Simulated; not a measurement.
Reactions of `C[Si](C)(O)Cl`.

Gas-phase electronic energies from the program, PBE0-D4/def2-TZVP geometries. CCSD(T)/CBS adds triple-zeta CCSD(T) − MP2 to the extrapolated MP2 energy (def2 sets, frozen cores). This one scheme is used for every species. Functionals use def2-TZVPP. No spin–orbit coupling; open shells (•) take unrestricted orbitals. Scalar relativity is left out up to krypton. Each species was taken in one conformer, which may not be the lowest.

| reaction | CCSD/CBS(def2) (eV) | B2PLYP (eV) |
| --- | --- | --- |
| `C[Si](C)(O)Cl` + `C#N` → `C[Si](C)(Cl)C#N` + H₂O | 0.66 | 0.68 |
| `C[Si](C)(O)Cl` → `[CH3]`• + `C[Si](O)Cl`• | 4.19 | 4.05 |
| `C[Si](C)(O)Cl` + H₂O → `C[Si](C)(O)O` + HCl | 0.09 | 0.06 |
| `C[Si](C)(O)Cl` + PH₃ → `C[Si](C)(P)Cl` + H₂O | 0.91 | 0.99 |
| `C[Si](C)(O)Cl` + NH₃ → `C[Si](N)(O)Cl` + CH₄ | -0.69 | -0.72 |
| `C[Si](C)(O)Cl` + `Cl[CH2][ZnH]` → `C[CH](Cl)[ZnH]` + `C[SiH](O)Cl` | 0.55 | 0.54 |
| `C[Si](C)(O)Cl` + H₂S → `C[Si](O)(S)Cl` + CH₄ | -0.65 | -0.67 |
| `C[Si](C)(O)Cl` + `C#C` → `C#C[Si](C)(C)Cl` + H₂O | 0.69 | 0.72 |

Give the CCSD(T)/CBS values in the same order. (Best estimate.)

The program gave: 0.64, 4.27, 0.11, 0.87, -0.68, 0.55, -0.67, 0.66 eV.

Largest T1 diagnostic: 0.014, for `C#N`.

Wall-clock times of runs on species here: PBE0-D4/def2-TZVP relaxation (20 runs), 0.6 to 75 s each. They ran on 2 to 4 threads of various AMD EPYC, Arm Neoverse and Intel Xeon processors (where recorded), plus one NVIDIA H100 GPU for one of the runs. Some shared hosts and GPUs; development build.
